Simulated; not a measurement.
Consider the hydrogenolysis of a Mg–O bond: `C[O][Mg][SH]` + H₂ → `[MgH][SH]` + CH₃OH.

Program: an electronic-structure code. Geometries: PBE0-D4/def2-TZVP. ΔE: electronic, gas phase. CCSD(T)/CBS is the MP2 limit (def2-TZVPP, def2-QZVPP) plus CCSD(T) − MP2 in def2-TZVPP, frozen cores. This one scheme is used for every species. DFT in def2-TZVPP. HSE06 is defined as in plane-wave codes. For Mg outer-core shells are correlated without core-valence functions, which leaves a few kJ/mol of doubt a bond. Each species was taken in one conformer, which may not be the lowest.

`C[O][Mg][SH]`:

Cartesian coordinates in Å:
```
C -0.911 -0.990 1.168
O -0.172 -0.153 0.362
Mg 0.770 0.912 -0.666
S 2.003 2.312 -1.983
H -1.961 -1.044 0.845
H -0.517 -2.015 1.161
H -0.912 -0.650 2.214
H 1.700 1.628 -3.100
```

H₂:

Z-matrix (Å, degrees):
```
H
H 1 0.746
```

`[MgH][SH]`:

```xyz
4

Mg    0.049    0.719   -0.374
S     0.744   -1.387    0.217
H    -0.449    2.276   -0.819
H    -0.345   -1.608    0.976
```

CH₃OH:

```xyz
6

C    -0.310   -0.151    0.089
O     0.631    0.485   -0.745
H    -1.207   -0.315   -0.509
H    -0.586    0.465    0.954
H     0.042   -1.125    0.450
H     1.430    0.642   -0.238
```

```json
{"level": "r2SCAN0-D4", "ΔE (kJ/mol)": "96.5"}
{"level": "BHLYP-D4", "ΔE (kJ/mol)": "94.1"}
{"level": "r2SCAN", "ΔE (kJ/mol)": "100.3"}
{"level": "PBE0", "ΔE (kJ/mol)": "85.2"}
{"level": "HSE06", "ΔE (kJ/mol)": "85.0"}
{"level": "CAM-B3LYP", "ΔE (kJ/mol)": "93.6"}
{"level": "HF/def2-TZVPP", "ΔE (kJ/mol)": "80.9"}
{"level": "MP2/CBS(def2)", "ΔE (kJ/mol)": "116.2"}
```

Problem. What does CCSD(T)/CBS give? (Best estimate.)

Solution. Computed: +104.0 kJ/mol. The listed levels differ from it by -7.5, -9.9, -3.7, -18.8, -19.0, -10.4, -23.1, 12.2 kJ/mol.

Largest T1 diagnostic among the species: 0.011.

From r2SCAN to r2SCAN0 (25 % exact exchange), in def2-TZVPP and without D4, ΔE moves by −4.6 kJ/mol. In def2-TZVPP, CCSD(T) changes the Hartree–Fock value by +13.4 kJ/mol (the triples alone add +2.2 kJ/mol) and MP2 changes it by +25.7 kJ/mol.

CCSD(T)/CBS has its own doubt, a few kJ/mol and more with outer-core shells, so smaller differences from it don't rank the levels.

Wall times of runs on species here (2 to 8 atoms): PBE0-D4/def2-TZVPP single point (4 runs), 0.05 to 1.5 s each; BHLYP-D4/def2-TZVPP single point (4 runs), 0.1 to 1.6 s each; CCSD(T)/def2-TZVPP single point (4 runs), 0.1 to 23 s each; PBE0-D4/def2-TZVP relaxation (4 runs), 0.15 to 14 s each; PBE0-D4/def2-TZVP vibrational analysis (4 runs), 0.15 to 52 s each; CCSD(T)/def2-QZVPP single point (3 runs), 0.15 to 87 s each. They ran on 2 threads (processor not recorded). The program was a development build.
